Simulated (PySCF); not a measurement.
Match the calculated data to a structure.

All candidates are C5H3F2N.

* Polarisability: 62.2 au [CAM-B3LYP/def2-SVPD]
* Triplet: lowest triplet excitation (Tamm–Dancoff): 4.33 eV [TDA CAM-B3LYP/def2-SVPD]
* Rotational structure: rotational constants A, B, C: 3.754, 1.908, 1.265 GHz [GFN2-xTB]
* UV, strongest line: among the 8 lowest singlet transitions: S6 at 7.58 eV (164 nm, f = 0.462) [TDDFT CAM-B3LYP/def2-SVPD]
* UV, first state: lowest singlet excitation: 5.49 eV (226 nm, f = 0.074) [TDDFT CAM-B3LYP/def2-SVPD]
* Dipole: 3.99 D [CAM-B3LYP/def2-SVPD]

Electronic properties: PySCF, gas phase, density fitting. Levels stand in brackets. Geometry: GFN2-xTB; no solvent, vibrations or thermal averaging.

Question: Which candidate is it?
A. `Fc1cccc(F)n1`
B. `Fc1cncc(F)c1`
C. `N#C[C@@]1(F)C/C1=C/F`
D. `C=C(F)/C(F)=C\C#N`
E. `Fc1ccnc(F)c1`

Answer: A. It is `Fc1cccc(F)n1`. Numbering: `[F:1][c:2]1[cH:3][cH:4][cH:5][c:6]([F:7])[n:8]1`. Its formula, C5H3F2N, gives 4 degrees of unsaturation: 1 ring and 3 π bonds in the structure found (Kekulé form). The optimised geometry has point group C2v and is an asymmetric top.

The others, at the same levels:
- `C=C(F)/C(F)=C\C#N` fails: its computed lowest singlet excitation is 5.22 eV (238 nm, f = 0.667) (against 5.49 eV), lowest triplet excitation (Tamm–Dancoff) is 2.86 eV (against 4.33 eV) and static isotropic polarisability is 71.6 au (against 62.2 au).
- `Fc1ccnc(F)c1` fails: its computed lowest singlet excitation is 5.70 eV (218 nm, f = 0.031) (against 5.49 eV), rotational constant A is 4.003 GHz (against 3.754 GHz) and dipole moment is 2.07 D (against 3.99 D).
- `N#C[C@@]1(F)C/C1=C/F` fails: its computed lowest singlet excitation is 6.28 eV (197 nm, f = 0.000) (against 5.49 eV), strongest line among the 8 lowest singlet transitions is S2 at 6.76 eV (183 nm, f = 0.301) (against S6 at 7.58 eV) and rotational constant A is 2.887 GHz (against 3.754 GHz).
- `Fc1cncc(F)c1` fails: its computed lowest singlet excitation is 5.13 eV (241 nm, f = 0.004) (against 5.49 eV) and dipole moment is 0.77 D (against 3.99 D).

Each candidate is one conformer, not necessarily the lowest. The conformers computed, where there is a choice (atom-mapped SMILES and torsion angles):
- `[CH2:1]=[C:2]([F:3])/[C:4]([F:5])=[CH:6]\[C:7]#[N:8]`: C1–C2–C4–F5 0°

Run times: 5 timed runs behind this (TDDFT CAM-B3LYP/def2-SVPD; inputs of 11 atoms) took 25 to 51 s of wall time each (median 33 s), on one thread of Arm Neoverse V2 (where recorded). Some hosts were shared with other jobs, which can slow a run.
